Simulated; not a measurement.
`[F][SbH][AlH2]` + `FC=C(F)F` → `F/C=[C](\F)[AlH2]` + `[F][SbH][F]`  (formal exchange of groups at the Al–Sb bond)

Isolated molecules relaxed with PBE0-D4/def2-TZVP; ΔE leaves out vibrations. CCSD(T)/CBS adds triple-zeta CCSD(T) − MP2 to the extrapolated MP2 energy (def2 sets, frozen cores). DFT in def2-TZVPP. HSE06 is defined as in plane-wave codes. def2 core potentials past Kr. For Sb outer-core shells are correlated without core-valence functions, which leaves a few kJ/mol of doubt a bond.

CCSD(T)/CBS gives -114.6 kJ/mol.

**Question.** Another level gave -105.8 kJ/mol. Which?
A. HSE06-D4/def2-TZVPP
B. r2SCAN-D4/def2-TZVPP
C. PBE/def2-TZVPP
D. CAM-B3LYP/def2-TZVPP

**Answer.** B. r2SCAN-D4 -105.8, PBE -96.2, HSE06-D4 -89.1, CAM-B3LYP -110.1 kJ/mol.

Largest T1 diagnostic among the species: 0.015.

At CCSD(T), def2-SVP lies +41.1 kJ/mol from the extrapolated value and def2-TZVPP +10.9 kJ/mol. From r2SCAN to r2SCAN0 (25 % exact exchange), in def2-TZVPP and without D4, ΔE moves by +9.0 kJ/mol. Leaving LDA and LC-ωPBE aside and taking each functional with its dispersion term where it has one, the values, not all of them listed here, spread over 32.2 kJ/mol, from B97M-V to HSE06-D4. LDA lies +17.8 kJ/mol from PBE without D4.

CCSD(T)/CBS has its own doubt, a few kJ/mol and more with outer-core shells, so smaller differences from it don't rank the levels.

Wall times of runs on species here (4 to 8 atoms): HSE06-D4/def2-TZVPP single point, 1.6 s on 2 threads; PBE0-D4/def2-TZVP vibrational analysis (4 runs), 24 s to 2 min each on 2 to 4 threads. The processor was Intel Xeon Platinum 8581C (where recorded). Some hosts were shared with other jobs. The program was a development build.
